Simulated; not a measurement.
Calculated with an electronic-structure code (gas phase, PBE0-D4/def2-TZVP geometries, no zero-point term in ΔE). CCSD(T)/CBS is the MP2 limit (def2-TZVPP, def2-QZVPP) plus CCSD(T) − MP2 in def2-TZVPP, frozen cores. DFT in def2-TZVPP. B3LYP here is the variant with VWN-RPA as its local correlation; programs differ in this. For Se outer-core shells are correlated without core-valence functions, which leaves a few kJ/mol of doubt a bond. Scalar relativity is left out up to krypton. Each species was taken in one conformer, which may not be the lowest.

`B[Se][SiH2]Cl` + `CN[SiH3]` → `BN(C)[SiH3]` + `Cl[SiH2][SeH]`  (ligand exchange at a B–Se bond)

`B[Se][SiH2]Cl`:

Cartesian coordinates in Å:
```
B 0.808 -0.901 1.348
Se -0.916 -1.068 0.536
Si -0.727 0.685 -0.910
Cl 0.253 0.132 -2.625
H 1.074 -1.700 2.190
H 1.557 -0.035 1.020
H -2.092 1.114 -1.287
H 0.044 1.772 -0.272
```

`CN[SiH3]`:

```xyz
10

C     0.531   -0.435   -1.217
N    -0.174   -0.632    0.031
Si   -0.512    0.646    1.125
H     0.266   -1.209   -1.942
H     0.239    0.524   -1.654
H     1.624   -0.428   -1.112
H    -0.069   -1.558    0.412
H    -1.250    1.713    0.397
H     0.687    1.296    1.739
H    -1.341    0.082    2.222
```

`BN(C)[SiH3]`:

Cartesian coordinates in Å:
```
B 1.127 1.067 0.537
N 0.147 0.147 0.161
C -0.684 -0.538 1.144
Si -0.162 -0.261 -1.514
H 1.783 1.602 -0.310
H 1.292 1.304 1.701
H -0.411 -0.214 2.148
H -1.745 -0.319 0.984
H -0.554 -1.624 1.083
H 0.035 -1.723 -1.710
H 0.753 0.510 -2.382
H -1.581 0.048 -1.841
```

`Cl[SiH2][SeH]`:

```xyz
6

Cl   -1.448   -1.469    1.124
Si    0.077   -0.323    0.378
Se   -0.829    0.914   -1.296
H     0.601    0.530    1.468
H     1.140   -1.226   -0.118
H     0.459    1.574   -1.556
```

Task: Is it downhill or uphill in electronic energy at CCSD(T)/CBS, and by how much? (An estimate is asked.)

Result: Computed: Downhill: ΔE = -0.58 eV.

Task: What do these levels give: r2SCAN-D4, PBE0-D4, ωB97X-V, B2PLYP, r2SCAN, B3LYP, HF/def2-TZVPP, HF/def2-QZVPP, MP2/def2-QZVPP, SCS-MP2/def2-QZVPP, HF/CBS(def2), CCSD/CBS(def2)? (An estimate is asked.)

Result: the program gave: r2SCAN-D4 -0.57, PBE0-D4 -0.56, ωB97X-V -0.60, B2PLYP -0.60, r2SCAN -0.57, B3LYP -0.61, HF/def2-TZVPP -0.60, HF/def2-QZVPP -0.61, MP2/def2-QZVPP -0.57, SCS-MP2/def2-QZVPP -0.59, HF/CBS(def2) -0.61, CCSD/CBS(def2) -0.58 eV.

Largest T1 diagnostic among the species: 0.012.

Wall times of runs on species here (6 to 12 atoms): PBE0-D4/def2-TZVPP single point (4 runs), 2.4 to 5.5 s each on 2 to 4 threads; r2SCAN-D4/def2-TZVPP single point (4 runs), 3.5 to 9 s each on 2 to 4 threads; wB97X-V/def2-TZVPP single point (4 runs), 7 to 14 s each on 2 to 4 threads; MP2/def2-QZVPP single point (4 runs), 18 to 41 s each on 2 to 4 threads; CCSD(T)/def2-TZVPP single point (4 runs), 35 s to 11 min each on 2 to 4 threads; PBE0-D4/def2-TZVP vibrational analysis (3 runs), 80 s to 3.8 min each on 2 threads. The processor was Arm Neoverse V1 (where recorded). Some hosts were shared with other jobs. The program was a development build.
